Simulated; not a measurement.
Isolated molecules relaxed with PBE0-D4/def2-TZVP; ΔE leaves out vibrations. CBS: MP2 limit from def2 TZ/QZ plus the TZ coupled-cluster correction, frozen cores. This one scheme is used for every species. For Se outer-core shells are correlated without core-valence functions, which leaves a few kJ/mol of doubt a bond. Scalar relativity is left out up to krypton. One conformer a species, not always the lowest.

Reaction (ligand exchange at a B–Se bond): `CC[Se]B(O)O` + NH₃ → `NB(O)O` + `CC[SeH]`

`CC[Se]B(O)O`:

Z-matrix (Å, degrees):
```
C
C 1 1.511
H 1 1.095 2 110.1
H 1 1.091 2 110.8 3 119.5
H 1 1.092 2 111.4 3 -119.9
Se 2 1.963 1 113.3 3 177.8
H 2 1.091 1 111.8 3 60.2
H 2 1.089 1 111.9 3 -61.6
B 6 1.959 2 99.0 1 78.5
O 9 1.359 6 119.6 2 2.4
O 9 1.365 6 121.5 2 -178.0
H 10 0.962 9 111.6 6 179.3
H 11 0.959 9 114.7 6 0.8
```

NH₃:

Z-matrix (Å, degrees):
```
N
H 1 1.013
H 1 1.013 2 107.1
H 1 1.013 2 107.1 3 -114.5
```

`NB(O)O`:

Z-matrix (Å, degrees):
```
N
B 1 1.411
H 1 1.002 2 124.8
H 1 1.004 2 120.9 3 -179.9
O 2 1.371 1 118.3 3 179.9
O 2 1.379 1 123.9 3 -0.1
H 5 0.959 2 111.3 1 -180.0
H 6 0.957 2 114.5 1 0.0
```

`CC[SeH]`:

Cartesian coordinates in Å:
```
C 0.068 0.474 -0.858
C 0.461 -0.433 0.286
Se -0.439 -0.020 1.974
H 0.635 0.219 -1.759
H 0.261 1.520 -0.615
H -0.994 0.377 -1.093
H 1.521 -0.333 0.529
H 0.276 -1.483 0.058
H -1.789 -0.320 1.478
```

```json
{"species": "`CC[Se]B(O)O`", "SCS-MP2/def2-TZVPP energy (Eh)": "-2655.48823"}
{"species": "NH₃", "SCS-MP2/def2-TZVPP energy (Eh)": "-56.45777"}
{"species": "`NB(O)O`", "SCS-MP2/def2-TZVPP energy (Eh)": "-232.23117"}
{"species": "`CC[SeH]`", "SCS-MP2/def2-TZVPP energy (Eh)": "-2479.72638"}
```

Task: Work out ΔE.

Result: ΔE = (-232.23117) + (-2479.72638) − (-2655.48823) − (-56.45777) = -0.01155 Eh = -30.3 kJ/mol. CCSD(T)/CBS gives -28.6 kJ/mol.

Largest T1 diagnostic among the species: 0.011.

The D4 term adds +8.4 kJ/mol with B3LYP and +4.8 kJ/mol with PBE0; it sums over pairs of atoms, weighted by their polarisabilities, and B3LYP, whose exchange is more repulsive, gets the larger term. From PBE to PBE0 (25 % exact exchange), in def2-TZVPP and without D4, ΔE moves by −4.2 kJ/mol.

B3LYP here is the variant with VWN-RPA as its local correlation; programs differ in this.

Wall-clock times of runs on species here (4 to 13 atoms): PBE0-D4/def2-TZVPP single point (4 runs), 0.46 to 3.8 s each on 2 threads, plus one NVIDIA H100 GPU for one of the runs; CCSD(T)/def2-TZVPP single point (4 runs), 1.6 s to 1.9 min each on 2 threads, plus one NVIDIA H100 GPU for 2 of the runs; PBE0-D4/def2-TZVP relaxation (4 runs), 2.4 to 25 s each on 2 threads, plus one NVIDIA H100 GPU for one of the runs; PBE0-D4/def2-TZVP vibrational analysis (3 runs), 7.5 s to 2.7 min each on 2 threads. The processor was AMD EPYC 7R13 (where recorded). Some hosts and some GPUs were shared, and the program was a development build.
